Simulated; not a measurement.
Nb+, 40 electrons, occupied as [Kr] 4d4.

Calculated with a radial shooting solver on a logarithmic mesh with Libxc functionals: scalar-relativistic Kohn-Sham, PW91, spin-polarised, spherical densities, finite nucleus; open shells are filled with parallel spins first (spin-orbit coupling, left out, can overturn this in heavy ions); Fermi nuclear charge, rms radius 4.324 fm.

Energy parts (hartree):
total: -3820.09269
kinetic: 3933.13988
electron-nucleus: -9193.71891
Hartree: 1559.83322
exchange-correlation: -119.34688

Orbitals (lengths in bohr, moments of r in powers of bohr; r(max) is where P^2 peaks; r(90%) holds 90 % of the orbital's charge):
[
 {"orbital": "1s down", "occ.": "1", "eigenvalue (hartree)": "-691.5059", "r(90%)": "0.0646", "<r^4>": "7.986e-06", "r(max)": "0.02349"},
 {"orbital": "1s up", "occ.": "1", "eigenvalue (hartree)": "-691.5054", "r(90%)": "0.0646", "<r^4>": "7.986e-06", "r(max)": "0.02349"},
 {"orbital": "2s up", "occ.": "1", "eigenvalue (hartree)": "-96.92004", "r(90%)": "0.244", "<r^4>": "0.001493", "r(max)": "0.1332"},
 {"orbital": "2s down", "occ.": "1", "eigenvalue (hartree)": "-96.90795", "r(90%)": "0.244", "<r^4>": "0.001493", "r(max)": "0.1332"},
 {"orbital": "2p up", "occ.": "3", "eigenvalue (hartree)": "-86.57557", "r(90%)": "0.224", "<r^4>": "0.001071", "r(max)": "0.1064"},
 {"orbital": "2p down", "occ.": "3", "eigenvalue (hartree)": "-86.56667", "r(90%)": "0.224", "<r^4>": "0.001070", "r(max)": "0.1064"},
 {"orbital": "3s up", "occ.": "1", "eigenvalue (hartree)": "-16.35334", "r(90%)": "0.655", "<r^4>": "0.07880", "r(max)": "0.3955"},
 {"orbital": "3s down", "occ.": "1", "eigenvalue (hartree)": "-16.34672", "r(90%)": "0.655", "<r^4>": "0.07874", "r(max)": "0.3956"},
 {"orbital": "3p up", "occ.": "3", "eigenvalue (hartree)": "-12.97209", "r(90%)": "0.675", "<r^4>": "0.08787", "r(max)": "0.3893"},
 {"orbital": "3p down", "occ.": "3", "eigenvalue (hartree)": "-12.96474", "r(90%)": "0.674", "<r^4>": "0.08773", "r(max)": "0.3893"},
 {"orbital": "3d up", "occ.": "5", "eigenvalue (hartree)": "-7.44239", "r(90%)": "0.695", "<r^4>": "0.1005", "r(max)": "0.3344"},
 {"orbital": "3d down", "occ.": "5", "eigenvalue (hartree)": "-7.43107", "r(90%)": "0.694", "<r^4>": "0.09998", "r(max)": "0.3345"},
 {"orbital": "4s up", "occ.": "1", "eigenvalue (hartree)": "-2.40429", "r(90%)": "1.70", "<r^4>": "3.610", "r(max)": "1.034"},
 {"orbital": "4s down", "occ.": "1", "eigenvalue (hartree)": "-2.33085", "r(90%)": "1.69", "<r^4>": "3.500", "r(max)": "1.029"},
 {"orbital": "4p up", "occ.": "3", "eigenvalue (hartree)": "-1.53302", "r(90%)": "1.95", "<r^4>": "6.246", "r(max)": "1.128"},
 {"orbital": "4p down", "occ.": "3", "eigenvalue (hartree)": "-1.44864", "r(90%)": "1.93", "<r^4>": "6.073", "r(max)": "1.119"},
 {"orbital": "4d up", "occ.": "4", "eigenvalue (hartree)": "-0.37507", "r(90%)": "3.28", "<r^4>": "51.96", "r(max)": "1.502"},
 {"orbital": "4d down", "occ.": "0", "eigenvalue (hartree)": "-0.27988", "r(90%)": "3.38", "<r^4>": "58.72", "r(max)": "1.483"}
]

The highest occupied level is 4d up at -10.206 eV. The density falls to 0.001 e/bohr^3 at r = 4.03 bohr. For comparison, the ionisation energy in NIST's Atomic Spectra Database is 14.320 eV (semi-empirical). In exact Kohn-Sham theory the highest level is minus the ionisation energy, but local and semilocal functionals leave it too shallow, through self-interaction and a potential that decays too fast; potentials with the right tail come closer.

Cost: the run behind this needed 0.2 s of wall time on one thread of Arm Neoverse V2. The host was shared with other jobs.
